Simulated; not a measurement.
Polarisability of the curium ion Cm3+, [Rn] 5f7, at imaginary frequency. All-electron calculation, scalar-relativistic Kohn-Sham, LDA (Slater exchange, Perdew-Wang correlation), spin-polarised, spherical densities, finite nucleus; open shells are filled with parallel spins first (spin-orbit coupling, left out, can overturn this in heavy ions); Fermi nuclear charge, rms radius 5.8153 fm. Program: a radial shooting solver on a logarithmic mesh with Libxc functionals. Response by self-consistent Sternheimer equations with the Hartree and adiabatic LDA kernel, the relativistic mass of each level held fixed and spin-orbit coupling left out.

w (hartree)  alpha1(iw) (bohr^3)
0.00266                    8.450
0.0143                     8.446
0.0360                     8.426
0.0697                     8.364
0.118                      8.217
0.186                      7.934
0.280                      7.480
0.413                      6.846
0.605                      6.016
0.892                      4.949
1.35                       3.665
2.12                       2.345
3.59                       1.236
6.94                      0.4823
17.5                      0.1101

Static values: alpha1 = 8.450 bohr^3 (1.252 angstrom^3; uncoupled 18.07). C6 = 61.11, triple-dipole C9 = 345.8 atomic units. One-pole (London) frequency 4 C6 / (3 alpha1^2) = 1.141 hartree, against 1.191 for minus the highest occupied eigenvalue.

The calculation behind this took 4.4 s of wall time on one thread (processor not recorded).
